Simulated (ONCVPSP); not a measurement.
LDA (Perdew-Wang 92) ONCV dataset for thorium, scalar-relativistic all-electron reference.

ONCVPSP 4.0.1 input, shortened (lines: element, Z, core and valence counts, functional; n l f; lmax; l rc ep ncon nbas qcut; lloc lpopt rc5 dvloc0; l nproj debl; icmod fcfact rcfact), LDA (Perdew-Wang 92), scalar-relativistic:

```
  Th 90.00   12    5  -001012      upf
    1    0    2.00
    2    0    2.00
    2    1    6.00
    3    0    2.00
    3    1    6.00
    3    2   10.00
    4    0    2.00
    4    1    6.00
    4    2   10.00
    4    3   14.00
    5    0    2.00
    5    1    6.00
    5    2   10.00
    6    0    2.00
    6    1    6.00
    6    2    2.00
    7    0    2.00
    3
    0    2.20    0.00    4    7    4.70
    1    2.50    0.00    4    7    4.30
    2    1.80    0.00    4    9   10.00
    3    2.40    0.07    5    8    5.20
    4    5    1.80    0.00
    0    3    2.50
    1    2    3.40
    2    2    0.90
    3    2    0.80
    3    4.50    1.20
```

In the f channel the program set the typed energies aside and used -0.147, 0.653 Ha.

All-electron outer shells of the reference configuration (LDA (PZ), scalar-relativistic, ld1.x):

```
shell  level (eV)  outermost node (bohr)  outermost maximum (bohr)
   5d      -90.96                   0.44                      0.84
   6s      -46.16                   0.81                      1.40
   6p      -23.48                   0.92                      1.67
   7s       -4.57                   1.82                      3.49
   6d       -3.21                   1.13                      2.43
```

Q: Does the generator finish with these settings?

A: Yes, a potential is produced and its reference levels are reproduced.

Q: Estimate the cutoffs (Ha) at which the residual kinetic energy of the hardest occupied pseudo-wave falls to 1 and 0.1 mHa per electron.

A: 34 Ha and 39 Ha.

Q: What does a ghost test show?

A: No bound ghost flagged; GHOST(+) flagged for s at 121.8 eV.

Q: Tests: 5d10 6s2 6p6 6d2 7s1; 5d10 6s2 6p6 6d2 7s0; 5d10 6s2 6p6 6d1 7s0; 5d10 6s2 6p6 6d2.5 7s1.5. Which has the largest error in its energy relative to the reference configuration, and how large is it?

A: 5d10 6s2 6p6 6d1 7s0, with -7.4 meV (all-electron minus pseudo) on +38.59 eV.

Run time: the ONCVPSP run behind this needed 5.9 s of wall time on one thread (processor not recorded).
